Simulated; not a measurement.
One group Y is varied and pulled off as a radical: Y-Sn(N(CH3)2)3. All species are isolated molecules in the gas phase. Each species was relaxed from one start; no search for lower structures was made at this level. In the def2 sets, heavy atoms carry core potentials. Strings in code marks are SMILES.

These are PBE0-D3(BJ)/def2-SVP in values and carry that method's errors.

```tsv
species	HOMO (eV)	hole reorganisation energy (four-point) (eV)
group removed as a radical (`C[N](C)[Sn]([N](C)C)[N](C)C`)	–	–
Y = methyl (`[N]([Sn]([N](C)C)([CH3])[N](C)C)(C)C`)	-5.61	0.982
Y = ethyl (`[N](C)(C)[Sn]([N](C)C)([N](C)C)[CH2]C`)	-5.58	…
Y = n-butyl	-5.57	…
Y = tert-butyl	-5.55	0.928
Y = vinyl (`C=[CH][Sn]([N](C)C)([N](C)C)[N](C)C`)	…	0.902
Y = allyl	-5.53	0.949
Y = benzyl (`C[N](C)[Sn]([CH2]c1ccccc1)([N](C)C)[N](C)C`)	-5.55	1.126
Y = phenyl	-5.55	0.961
Y = trifluoromethyl	-5.88	…
Y = 2,2,2-trifluoroethyl (`[CH2]([Sn]([N](C)C)([N](C)C)[N](C)C)C(F)(F)F`)	-5.74	1.105
Y = but-3-enyl	-5.63	…
```

**Question.** Complete the blanks.

**Answer.** 
- Y = ethyl (`[N](C)(C)[Sn]([N](C)C)([N](C)C)[CH2]C`), hole reorganisation energy (four-point) (eV): 1.001
- Y = n-butyl, hole reorganisation energy (four-point) (eV): 1.018
- Y = vinyl (`C=[CH][Sn]([N](C)C)([N](C)C)[N](C)C`), HOMO (eV): -5.54
- Y = trifluoromethyl, hole reorganisation energy (four-point) (eV): 0.867
- Y = but-3-enyl, hole reorganisation energy (four-point) (eV): 1.009
